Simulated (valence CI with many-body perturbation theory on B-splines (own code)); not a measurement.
# Db90+: electric-dipole lines

Level of theory: configuration interaction combined with many-body perturbation theory (CI+MBPT): five valence electrons over a frozen Dirac-Fock core [Ne], a basis of 11 s, 11 p, 10 d, 8 f, 5 g, 2 h functions for each j, with the one-electron correlation potential Σ1, the two-electron term Σ2, the three-electron term Σ3, Breit, model QED; selected CI, second order for the rest, scaled by the run's own slope (own B-spline code, finite nucleus).

The last digits are not significant, and no measured levels were compared; by estimate large intervals hold to a few tenths of a per cent, small ones and those within an open d or f shell to about a per cent. Among the levels kept, up to 3800 cm⁻¹ of a level comes from second order outside the variational space, and about a tenth of that is noise between levels of different J, which matters for small intervals.

Lines 151 to 200 of 572 in falling wavelength, among levels below 403.04 Ry, chosen from the strongest by gf and those to the six lowest levels. Wavelengths and rates use the calculated energies. Electric multipoles are in the length gauge, E1 and E2 with the static RPA response of the core. Weak lines are less certain than strong ones. Lines between different terms over intervals too small for the method are left out, as are lines whose strength nearly cancels. The highest levels of a list are the least certain.

Levels are named by their leading jj configuration (3d3/2^4 stands for four electrons in 3d with j = 3/2), which in mixed levels can hold well under half, so a name can repeat and another be missing. Letters in brackets count levels of one name in rising energy.

```csv
λ vac (nm),Upper,Lower,A (s⁻¹),S (a.u.)
1.531,(3s^2 3p1/2 3d5/2^2) J=1/2,(3s^2 3p1/2 3p3/2 3d5/2) J=3/2 [b],3.56e+12,1.26e-02
1.531,(3s 3p1/2^2 3d5/2^2) J=1/2,(3s 3p1/2^2 3p3/2 3d5/2) J=3/2 [b],2.44e+12,8.64e-03
1.531,(3s 3p1/2 3p3/2^2 3d5/2) J=7/2 [e],(3s 3p1/2 3p3/2^3) J=5/2,2.97e+12,4.20e-02
1.529,(3s^2 3p1/2 3d5/2^2) J=3/2,(3s^2 3p1/2 3p3/2 3d5/2) J=5/2 [a],6.16e+11,4.35e-03
1.529,(3s^2 3p3/2 3d3/2 3d5/2) J=7/2 [c],(3s^2 3p3/2^2 3d3/2) J=5/2,3.26e+12,4.59e-02
1.528,(3s 3p1/2^2 3d3/2 3d5/2) J=3/2 [a],(3s 3p1/2^2 3p3/2 3d3/2) J=3/2 [a],5.04e+11,3.55e-03
1.528,(3s^2 3p3/2 3d3/2 3d5/2) J=3/2 [c],(3s^2 3p3/2^2 3d3/2) J=1/2,2.34e+12,1.65e-02
1.526,(3s^2 3p3/2^2 3d5/2) J=5/2 [b],(3s^2 3p3/2^3) J=3/2,4.77e+12,5.02e-02
1.526,(3s^2 3p1/2 3p3/2 3d5/2) J=5/2 [b],(3s^2 3p1/2 3p3/2^2) J=3/2,3.39e+12,3.57e-02
1.526,(3s^2 3p1/2 3d3/2 3d5/2) J=7/2 [b],(3s^2 3p1/2 3p3/2 3d3/2) J=5/2 [b],2.14e+12,3.00e-02
1.525,(3s 3p1/2 3p3/2^2 3d5/2) J=3/2 [b],(3s 3p1/2 3p3/2^3) J=3/2 [a],1.07e+12,7.52e-03
1.525,(3s 3p1/2^2 3d5/2^2) J=1/2,(3s 3p1/2^2 3p3/2 3d5/2) J=1/2,1.14e+12,4.00e-03
1.522,(3s^2 3p1/2 3d5/2^2) J=5/2,(3s^2 3p1/2 3p3/2 3d5/2) J=5/2 [a],2.48e+12,2.59e-02
1.522,(3s 3p1/2 3p3/2^2 3d5/2) J=3/2 [e],(3s 3p1/2 3p3/2^3) J=1/2,2.53e+12,1.76e-02
1.522,(3s 3p1/2 3p3/2^2 3d5/2) J=5/2 [e],(3s 3p1/2 3p3/2^3) J=5/2,1.09e+12,1.14e-02
1.519,(3s 3p1/2^2 3d5/2^2) J=5/2,(3s 3p1/2^2 3p3/2 3d5/2) J=5/2,2.47e+12,2.56e-02
1.519,(3s^2 3p1/2 3d5/2^2) J=3/2,(3s^2 3p1/2 3p3/2 3d5/2) J=3/2 [a],2.80e+12,1.93e-02
1.517,(3s^2 3p1/2 3d3/2 3d5/2) J=5/2 [b],(3s^2 3p1/2 3p3/2 3d3/2) J=3/2 [a],3.49e+11,3.61e-03
1.516,(3s^2 3p1/2 3p3/2 3d5/2) J=3/2 [b],(3s^2 3p1/2 3p3/2^2) J=5/2,2.89e+11,1.99e-03
1.515,(3s 3p1/2^2 3d5/2^2) J=3/2,(3s 3p1/2^2 3p3/2 3d5/2) J=3/2 [a],1.61e+12,1.11e-02
1.514,(3s 3p1/2^2 3d3/2 3d5/2) J=7/2 [b],(3s 3p1/2^2 3p3/2 3d3/2) J=7/2,2.53e+11,3.46e-03
1.513,(3s 3p1/2^2 3p3/2 3d5/2) J=7/2 [b],(3s 3p1/2^2 3p3/2^2) J=5/2,9.46e+11,1.29e-02
1.513,(3s^2 3p3/2 3d3/2 3d5/2) J=3/2 [c],(3s^2 3p3/2^2 3d3/2) J=3/2 [a],8.20e+11,5.61e-03
1.512,(3s 3p1/2 3p3/2^2 3d5/2) J=5/2 [c],(3s 3p1/2 3p3/2^3) J=3/2 [a],1.75e+12,1.79e-02
1.511,(3s^2 3p1/2 3d5/2^2) J=7/2,(3s^2 3p1/2 3p3/2 3d5/2) J=7/2 [a],1.21e+12,1.65e-02
1.510,(3s^2 3p3/2 3d3/2 3d5/2) J=5/2 [c],(3s^2 3p3/2^2 3d3/2) J=5/2,8.34e+11,8.51e-03
1.510,(3s 3p1/2^2 3d5/2^2) J=9/2,(3s 3p1/2^2 3p3/2 3d5/2) J=9/2,1.08e+12,1.83e-02
1.505,(3s^2 3p3/2 3d3/2 3d5/2) J=9/2 [b],(3s^2 3p3/2^2 3d3/2) J=7/2,3.61e+12,6.08e-02
1.504,(3s^2 3p3/2 3d3/2 3d5/2) J=5/2 [d],(3s^2 3p3/2^2 3d3/2) J=3/2 [a],3.61e+11,3.64e-03
1.496,(3s 3p1/2^2 3d3/2 3d5/2) J=5/2 [b],(3s 3p1/2^2 3p3/2 3d3/2) J=5/2 [a],5.39e+11,5.34e-03
1.487,(3s^2 3p1/2 3p3/2 3d5/2) J=3/2 [b],(3s^2 3p1/2 3p3/2^2) J=3/2,9.41e+08,6.11e-06
1.481,(3s^2 3p1/2 3p3/2 3d5/2) J=1/2,(3s^2 3p1/2 3p3/2^2) J=3/2,2.69e+11,8.64e-04
0.9698,(3s^2 3p1/2 3p3/2^2) J=5/2,(3s^2 3p1/2^2 3d5/2) J=5/2,1.26e+09,3.41e-06
0.7265,(3s^2 3p1/2 3p3/2^2) J=5/2,(3s^2 3p1/2^2 3d3/2) J=3/2,2.74e+10,3.11e-05
0.6347,(3s 3p1/2^2 3p3/2 3d3/2) J=7/2,(3s^2 3p1/2^2 3d5/2) J=5/2,1.54e+11,1.55e-04
0.6276,(3s 3p1/2^2 3p3/2 3d3/2) J=3/2 [b],(3s^2 3p1/2^2 3d5/2) J=5/2,1.68e+10,8.20e-06
0.6271,(3s^2 3p1/2 3d3/2^2) J=5/2,(3s^2 3p1/2^2 3d5/2) J=5/2,1.83e+10,1.33e-05
0.6135,(3s 3p1/2^2 3p3/2 3d3/2) J=5/2 [b],(3s^2 3p1/2^2 3d5/2) J=5/2,1.07e+10,7.31e-06
0.5926,(3s^2 3p1/2 3d3/2^2) J=3/2,(3s^2 3p1/2^2 3d5/2) J=5/2,2.00e+10,8.24e-06
0.5392,(3s 3p1/2 3p3/2^2 3d5/2) J=7/2 [a],(3s^2 3p1/2 3p3/2 3d5/2) J=5/2 [b],4.87e+12,3.02e-03
0.5339,(3s 3p1/2 3p3/2^2 3d5/2) J=7/2 [a],(3s^2 3p1/2 3p3/2 3d5/2) J=5/2 [a],1.94e+12,1.16e-03
0.5337,(3s 3p1/2 3p3/2^2 3d3/2) J=5/2 [b],(3s^2 3p1/2 3p3/2 3d3/2) J=3/2 [c],6.12e+12,2.75e-03
0.5330,(3s 3p1/2 3p3/2^2 3d5/2) J=9/2 [b],(3s^2 3p1/2 3p3/2 3d5/2) J=7/2 [b],5.84e+12,4.36e-03
0.5311,(3s 3p1/2 3p3/2^3) J=3/2 [a],(3s^2 3p1/2 3p3/2^2) J=1/2,8.33e+11,2.46e-04
0.5291,(3s 3p1/2 3p3/2^2 3d5/2) J=9/2 [a],(3s^2 3p1/2 3p3/2 3d5/2) J=7/2 [a],1.41e+13,1.03e-02
0.5290,(3s 3p1/2 3p3/2^2 3d3/2) J=5/2 [a],(3s^2 3p1/2 3p3/2 3d3/2) J=3/2 [b],4.13e+12,1.81e-03
0.5289,(3s 3p1/2 3p3/2^2 3d5/2) J=1/2 [b],(3s^2 3p1/2 3p3/2 3d5/2) J=3/2 [b],1.06e+13,1.55e-03
0.5288,(3s 3p1/2 3p3/2^2 3d3/2) J=5/2 [c],(3s^2 3p1/2 3p3/2 3d3/2) J=3/2 [c],3.76e+12,1.64e-03
0.5278,(3s 3p1/2 3p3/2^2 3d3/2) J=1/2 [a],(3s^2 3p1/2 3p3/2 3d3/2) J=1/2 [a],1.10e+13,1.59e-03
0.5277,(3s 3p1/2 3p3/2^2 3d3/2) J=7/2 [b],(3s^2 3p1/2 3p3/2 3d3/2) J=5/2 [b],2.50e+12,1.45e-03
```

The calculation behind this needed 2 min on one thread of Arm Neoverse V2. The host was shared with other jobs.
